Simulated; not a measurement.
U90+, configuration [He].

All-electron calculation, scalar-relativistic Kohn-Sham, BLYP, spin-polarised, spherical densities, finite nucleus; Fermi nuclear charge, rms radius 5.8571 fm. Program: a radial shooting solver on a logarithmic mesh with Libxc functionals.

Energy parts (eV):
| part | energy |
|---|---|
| total | -262267.71 |
| kinetic | 351289.19 |
| electron-nucleus | -615445.82 |
| Hartree | 3845.02 |
| exchange-correlation | -1956.10 |

Orbitals (lengths in bohr, moments of r in powers of bohr; <r^-3> diverges for s and p1/2; r(max) is where P^2 peaks; r(90%) holds 90 % of the orbital's charge):
orbital  occ.  eigenvalue (eV)  <r^-3>      <r^2>    r(max)  r(90%)
1s          2        -129468.0       -  0.0002592  0.008111  0.0252
2s          0        -33323.72       -   0.003742   0.04729  0.0878
2p          0        -29817.76   51890   0.003256   0.03985  0.0846

The highest occupied level is 1s at -129468 eV. For comparison, the ionisation energy in NIST's Atomic Spectra Database is 129570 eV (theoretical). In exact Kohn-Sham theory the highest level is minus the ionisation energy; the functional's error, spin-orbit coupling or QED terms that a run lacks, the filling of open shells and the uncertainty of a tabulated value can all part the two. The electron density at the nucleus is 5.669e+06 e/bohr^3 (large components only). The density falls to 0.001 e/bohr^3 at r = 0.10 bohr. Summed over all electrons, <r^2> = 0.0005185 bohr^2, which gives a Langevin (diamagnetic) susceptibility term of -0.000411 x 10^-6 cm^3/mol.

Beside tabulated values, note that scalar-relativistic runs lack spin-orbit coupling.

Cost: the calculation behind this took 0.06 s of wall time on one thread (processor not recorded).
